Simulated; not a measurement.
Isomers of C2H7AlBF, relaxed with PBE0-D4/def2-TZVP; electronic energies, one conformer each and not always the lowest. Functionals use def2-TZVPP; CBS adds triple-zeta CCSD(T) − MP2 to the MP2 limit of def2-TZVPP and def2-QZVPP.

Q: Order them by energy at frozen-core CCSD(T)/CBS, lowest first. (Best estimate.)
A. `C[BH][Al]([CH3])[F]`
B. `CB[CH](F)[AlH2]`
C. `C[CH]([AlH2])BF`
D. `CC(F)[BH][AlH2]`
E. `[CH3][AlH][B](C)F`
F. `CB(F)[CH2][AlH2]`

A: F (0.0 kcal/mol), A (5.1 kcal/mol), C (16.7 kcal/mol), E (18.6 kcal/mol), B (64.9 kcal/mol), D (77.0 kcal/mol).

Q: How do PBE-D4, MP2/CBS(def2), B3LYP, r2SCAN-D4 place them (kcal/mol, against `CB(F)[CH2][AlH2]`)? (An estimate is asked.)

A: The calculation gave: 
```tsv
isomer	PBE-D4	MP2/CBS(def2)	B3LYP	r2SCAN-D4
`CB[CH](F)[AlH2]`	58.4	66.7	65.6	62.6
`CC(F)[BH][AlH2]`	74.5	81.2	76.8	76.8
`C[BH][Al]([CH3])[F]`	6.2	5.5	5.1	7.1
`C[CH]([AlH2])BF`	16.8	16.7	17.4	18.0
`[CH3][AlH][B](C)F`	16.8	20.3	17.3	19.3
```

B3LYP here is the variant with VWN-RPA as its local correlation; programs differ in this.

Wall-clock times of runs on species here (12 atoms): PBE-D4/def2-TZVPP single point (6 runs), 1.9 to 3.3 s each; PBE0-D4/def2-TZVP vibrational analysis (3 runs), 2.1 to 3.3 min each. They ran on 4 threads of various AMD EPYC and Arm Neoverse processors. The hosts were shared, and the program was a development build.
